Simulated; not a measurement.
Reactions of CH6BFO2Si (`FCOBO[SiH3]`).

Computed with an electronic-structure code on PBE0-D4/def2-TZVP structures; ΔE is electronic, products minus reactants. CCSD(T)/CBS adds triple-zeta CCSD(T) − MP2 to the extrapolated MP2 energy (def2 sets, frozen cores). This one scheme is used for every species. For Ga outer-core shells are correlated without core-valence functions, which leaves a few kJ/mol of doubt a bond. Scalar relativity is left out up to krypton. Each species was taken in one conformer, which may not be the lowest.

(1) Order these by ΔE at CCSD(T)/CBS, lowest first. (Best estimate.)
A. `FCOBO[SiH3]` + `BOCO` → `BOCO[SiH3]` + `OBOCF`
B. `FCOBO[SiH3]` + `C=CNC` → `C=CN(C)[SiH3]` + `OBOCF`
C. `FCOBO[SiH3]` + `C[SiH3]` → `C[SiH2]BO[SiH3]` + `OCF`
D. `FCOBO[SiH3]` + `OBCl` → `OB([SiH3])Cl` + `OBOCF`
E. `FCOBO[SiH3]` + `[OH][GaH][F]` → `[F][GaH][O][SiH3]` + `OBOCF`

Largest T1 diagnostic: 0.015, for `[OH][GaH][F]`.

## Answers

(1) E (-0.18 eV), A (+0.04 eV), B (+0.31 eV), D (+1.10 eV), C (+1.70 eV).

Wall times of runs on species here: PBE0-D4/def2-TZVP vibrational analysis (12 runs), 18 s to 3.8 min each. They ran on 2 to 4 threads of various AMD EPYC, Arm Neoverse and Intel Xeon processors (where recorded), plus one NVIDIA H100 GPU for one of the runs. Some shared hosts and GPUs; development build.
